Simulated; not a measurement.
Reactions of `C=C(F)[SeH]`.

Isolated molecules relaxed with PBE0-D4/def2-TZVP; ΔE leaves out vibrations. CCSD(T)/CBS is the MP2 limit (def2-TZVPP, def2-QZVPP) plus CCSD(T) − MP2 in def2-TZVPP, frozen cores. This one scheme is used for every species. Functionals use def2-TZVPP. B3LYP here is the variant with VWN-RPA as its local correlation; programs differ in this. def2 core potentials past Kr. For Ge, Hf, I, Se outer-core shells are correlated without core-valence functions, which leaves a few kJ/mol of doubt a bond. Scalar relativity is left out up to krypton. Each species was taken in one conformer, which may not be the lowest.

| reaction | CCSD/CBS(def2) (kJ/mol) | B3LYP-D4 (kJ/mol) | r2SCAN-D4 (kJ/mol) | CCSD(T)/CBS(def2) (kJ/mol) |
| --- | --- | --- | --- | --- |
| `C=C(F)[SeH]` + `C[CH]1[CH2][GeH2]1` → `[SeH][CH]1[CH2][GeH2]1` + `C=C(C)F` | -29 | -25 | -23 | -27 |
| `C=C(F)[SeH]` + `CC(O)(F)F` → `CC(O)(F)[SeH]` + `C=C(F)F` | 44 | 39 | 39 | 42 |
| `C=C(F)[SeH]` + `O=C([SiH3])BO` → `O=C([SiH3])[SeH]` + `C=C(F)BO` | -80 | -92 | -97 | -83 |
| `C=C(F)[SeH]` + `O[Si](O)(F)[SiH3]` → `O[Si](O)(F)[SeH]` + `C=C(F)[SiH3]` | -111 | -101 | -102 | -109 |
| `C=C(F)[SeH]` + dimethyl ether → `COC[SeH]` + `C=CF` | -11 | -10 | -9 | -12 |
| `C=C(F)[SeH]` + `OCF` → `OC(F)[SeH]` + `C=CF` | -1 | -1 | -3 | -1 |
| `C=C(F)[SeH]` + HI → `C=C(F)I` + H₂Se | 9 | 10 | 10 | 7 |
| `C=C(F)[SeH]` + `[OH][Hf]([F])([Cl])[Cl]` → `[OH][Hf]([F])([Cl])[SeH]` + `C=C(F)Cl` | 77 | 77 | 74 | 75 |
| `C=C(F)[SeH]` + `CC=S` → `CC(=S)[SeH]` + `C=CF` | -29 | -34 | -36 | -32 |
| `C=C(F)[SeH]` + CH₃OH → `C=C([SeH])CO` + H–F | -64 | -45 | -44 | -66 |

Largest T1 diagnostic: 0.016, for `O=C([SiH3])BO`.

Wall times of runs on species here (2 to 12 atoms): PBE0-D4/def2-TZVPP single point (29 runs), 0.15 to 12 s each; PBE0-D4/def2-TZVP vibrational analysis (21 runs), 1.2 s to 5.5 min each. They ran on 2 to 4 threads of various AMD EPYC and Arm Neoverse processors (where recorded). Some hosts were shared, and the program was a development build.
